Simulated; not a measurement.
Compare A (`CN([SiH2]O)[SiH2]Cl`) with its isomer B (`CO[Si](N)([SiH3])Cl`).

Computed with an electronic-structure code on PBE0-D4/def2-TZVP structures; ΔE is electronic, products minus reactants. CCSD(T)/CBS adds triple-zeta CCSD(T) − MP2 to the extrapolated MP2 energy (def2 sets, frozen cores). Functionals use def2-TZVPP. B3LYP here is the variant with VWN-RPA as its local correlation; programs differ in this. One conformer a species, not always the lowest.

**Question.** Which is lower in electronic energy at CCSD(T)/CBS, and by how much? (Best estimate.)

**Answer.** The calculation gave: A, by 15.2 kcal/mol.

**Question.** Give E(B) − E(A) in kcal/mol with B3LYP-D4, MP2/def2-TZVPP, B3LYP, PBE0-D4, B2PLYP, CCSD(T)/def2-TZVPP, HF/def2-TZVPP. (Estimate.)

**Answer.** Computed: B3LYP-D4 13.2, MP2/def2-TZVPP 17.8, B3LYP 12.3, PBE0-D4 11.6, B2PLYP 14.4, CCSD(T)/def2-TZVPP 15.2, HF/def2-TZVPP 15.5. None reverses the order clearly.

Largest T1 diagnostic: 0.011.

From PBE to PBE0 (25 % exact exchange), in def2-TZVPP and without D4, E(B) − E(A) moves by +1.7 kcal/mol. The D4 term adds +0.9 kcal/mol with B3LYP and +0.4 kcal/mol with PBE0; it sums over pairs of atoms, weighted by their polarisabilities, and B3LYP, whose exchange is more repulsive, gets the larger term.

Wall times of runs on species here (14 atoms): PBE0-D4/def2-TZVPP single point (2 runs), 1.8 to 3 s each; PBE0-D4/def2-TZVP relaxation (2 runs), 27 to 75 s each. They ran on one NVIDIA H100 GPU, with 2 threads of AMD EPYC 7R13. The hosts and some GPUs were shared, so the times are rough. The program was a development build.
